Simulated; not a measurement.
# A rate constant, worked out

An elementary step of SiH₂OF₂, closed shell (SiH₂OF₂ ([OH][SiH]([F])[F]) → SiOF₂ ([O][Si]([F])[F]) + H₂; Si–H, O–H broken or loosened, H–H formed or tightened). The start structure is the reactant molecule, and the electronic barrier above it is 3.044 eV by CCSD(T) at an estimated basis limit (MP2 extrapolated from triple and quadruple zeta, plus CCSD(T) − MP2 in triple zeta). Basis: def2-TZVPP and def2-QZVPP; cores frozen in the correlated methods. Extrapolation: Hartree–Fock as exp(−7.88 √X), correlation as X^−2.97. Harmonic wavenumbers at PBE0-D4/def2-TZVP, in cm⁻¹:

Start: 176, 311, 331, 396, 758, 831, 840, 889, 963, 1006, 2353, 3927.

Saddle: 1087i, 313, 332, 413, 452, 837, 943, 993, 1082, 1274, 1950, 2241.

(1) Work out the transition-state-theory rate constant at 400 K from these numbers alone (harmonic vibrations; rotation, path degeneracy and anharmonicity left out), and the Wigner tunnelling factor. Use 1 cm⁻¹ = 1.2398 × 10⁻⁴ eV and k_B = 8.617 × 10⁻⁵ eV/K.

No T1 diagnostic of these runs exceeds 0.016.

Answers

(1) Zero-point energies, half the sums: start 12781/2 cm⁻¹ = 0.7923 eV; saddle, real modes only, 10830/2 cm⁻¹ = 0.6714 eV.
Barrier with zero-point energy: 3.044 + 0.6714 − 0.7923 = 2.9231 eV.
k_BT = 0.03447 eV, so the barrier is 84.80 k_BT.
Vibrational partition functions from the zero-point level, ln q = −Σ ln(1 − exp(−hν/k_BT)): start 2.061, saddle 1.374.
k = (k_BT/h) exp(ln q‡ − ln q) exp(−E0/k_BT), with log₁₀(k_BT/h in s⁻¹) = 12.92: log₁₀ k = 12.92 + (-0.687 − 84.80)/2.3026 = -24.21, so k ≈ 6 × 10^(-25) s⁻¹.
Wigner factor: 1 + (hν‡/k_BT)²/24 = 1 + (3.91)²/24 = 1.64, too large for this simple formula to be trusted. A change of 1 kcal/mol (0.043 eV) in the barrier would change k by a factor of 3.5 at this temperature.

Labels in which every atom is bracketed show which atoms are joined, not bond orders.

For scale, one of the runs: CCSD(T)/def2-TZVPP, 163 basis functions, launched by `dft run in.yaml --threads 2 --pin off --events-out ev --progress --plain --max-ram 4352MiB`. Hardware: 2 CPU threads of an Arm Neoverse V1, shared host. Wall time 45 s; peak host memory 1.3 GiB.
